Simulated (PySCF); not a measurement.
From one molecule to another.

First species: Butyronitrile, C₄H₇N.
Bonds: C1–C2, C2–C3, C3–C4, C4–N5 (triple). Hydrogens: H6, H7, H8 on C1; H9, H10 on C2; H11, H12 on C3.

Second species: C5H7PS.
SMILES: `CCc1cpcs1`

Levels: CAM-B3LYP/def2-SVPD for dipole moment, HOMO energy, LUMO energy, HOMO–LUMO gap, static isotropic polarisability and electronic spatial extent ⟨r²⟩ about the centre of nuclear charge; TDDFT CAM-B3LYP/def2-SVPD for lowest singlet excitation; TDA CAM-B3LYP/def2-SVPD for lowest triplet excitation (Tamm–Dancoff); GFN2-xTB for rotational constant A and rotational constant C. Geometries: GFN2-xTB. All species are isolated and taken at one optimised geometry, non-relativistic unless stated. Electronic properties by PySCF.

Dipoles, sizes and rotational constants follow the conformer. The torsions of the flexible species, by atom-mapped SMILES:
- `[CH3:1][CH2:2][CH2:3][C:4]#[N:5]`: C1–C2–C3–C4 -64°
- `[CH3:1][CH2:2][c:3]1[cH:4][p:5][cH:6][s:7]1`: C1–C2–C3–C4 -103°

(1) Which of the two has the higher T1 energy, and by how much?

(2) Which has the higher S1 energy?

(3) Which of the two has the higher ⟨r²⟩, and by how much?

(4) Which of the two has the higher HOMO energy, and by how much?

(5) Which of the two has the higher LUMO energy, and by how much?

(6) Which of the two has the higher HOMO–LUMO gap, and by how much?

(7) Which of the two has the higher rotational constant A, and by how much?

(8) Which has the higher static isotropic polarisability?

Results:

(1) The first: 6.53 eV against 2.98 eV, a difference of 3.55 eV.

(2) The first: 7.85 eV against 4.90 eV, a difference of 2.95 eV.

(3) The second: 1119 bohr² against 475 bohr², a difference of 644 bohr².

(4) The second: -7.86 eV against -10.77 eV, a difference of 2.91 eV.

(5) The first: 1.01 eV against -0.22 eV, a difference of 1.23 eV.

(6) The first: 11.78 eV against 7.64 eV, a difference of 4.14 eV.

(7) The first: 10.244 GHz against 3.594 GHz, a difference of 6.650 GHz.

(8) The second: 99.0 au against 51.4 au, a difference of 47.6 au.

On the first: The principal polarisabilities are 44.3, 49.5 and 60.6 au; their mean is the isotropic value.

On the second: The dipole matches unit charges of opposite sign 0.38 Å apart (1 e·Å = 4.8032 D). The vertical singlet–triplet gap S1 − T1 is 1.92 eV (TDDFT singlet less Tamm–Dancoff triplet; S1: HOMO→LUMO, weight 0.94; T1: HOMO→LUMO, weight 0.93).

Of two timed runs behind this (TDDFT CAM-B3LYP/def2-SVPD; inputs of 12 to 14 atoms), the shorter took 14 s of wall time and the longer 38 s, on one thread of Arm Neoverse V1 (where recorded). Some hosts were shared with other jobs, which can slow a run.
